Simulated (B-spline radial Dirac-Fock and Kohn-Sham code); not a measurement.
## Run log: Ra

ΔSCF core binding energies without Breit or QED terms, calculated with an atomic code on a B-spline grid. Keys: rel is the Hamiltonian (dirac, or spin-free x2c and nr, where L3 and M5 stand for the whole 2p and 3d shells), method is hf or an exchange,correlation pair (spin-unpolarised, also for the hole states), nuc the nuclear model, radius_factor scales its radius, rmax is the box in bohr, h the logarithmic mesh step, order the B-spline order, points the quadrature points per cell, c_factor scales the speed of light, and damp, ndamp, maxit and tol steer the iteration. The run stops when the commutator error falls below 10·tol·max(1, Z/10), or the numerical noise floor, and the energy has settled to about 1e-8 Ha; the virial ratio is −V/T.

Input (task.json):

```json
{"items": [{"Z": 88, "q": 0, "cfg": [[1, 0, 2], [2, 0, 2], [2, 1, 6], [3, 0, 2], [3, 1, 6], [3, 2, 10], [4, 0, 2], [4, 1, 6], [4, 2, 10], [4, 3, 14], [5, 0, 2], [5, 1, 6], [5, 2, 10], [6, 0, 2], [6, 1, 6], [7, 0, 2]], "A": 226, "rrms": 5.7211, "do": "settings", "holes": ["K", "L3", "M5"],
  "settings": [{"rel": "dirac", "method": "hf", "nuc": "fermi", "radius_factor": 1.0, "rmax": 45.0, "h": 1.3, "order": 8, "points": 10, "c_factor": 1.0, "maxit": 99, "damp": 0.5, "ndamp": 3, "tol": 1e-08}]}]}
```

Command: `python xray2_run.py task.json out`

Ground-state iterations:

```
iter   energy (Ha)        error
   1   -23154.29930095  1.05e+01
   2   -23269.77107506  3.79e+00
   3   -23276.10629011  1.41e+00
   4   -23277.22338802  5.05e-01
   5   -23277.43194263  1.49e-01
   6   -23277.44703772  6.47e-03
   7   -23277.44770149  2.03e-03
   8   -23277.44779782  1.91e-04
   9   -23277.44779939  3.30e-05
  10   -23277.44779946  4.02e-06
  11   -23277.44779946  2.99e-07
```

The ground state converged in 11 iterations, with total energy -23277.44780 Ha, virial ratio 2.07050 and highest orbital energy -4.21 eV. ΔSCF binding energies: K (1s) 103709.7 eV, L3 (2p3/2) 16927.0 eV, M5 (3d5/2) 3780.4 eV.

**Question.** One setting is unsound. Which, and why?

**Answer.** h is too large to resolve the orbitals. With the default settings (Dirac Hartree-Fock): The ground state converged in 11 iterations, with total energy -25027.90534 Ha, virial ratio 1.83614 and highest orbital energy -4.52 eV. ΔSCF binding energies: K (1s) 104546.6 eV, L3 (2p3/2) 15502.0 eV, M5 (3d5/2) 3119.9 eV.
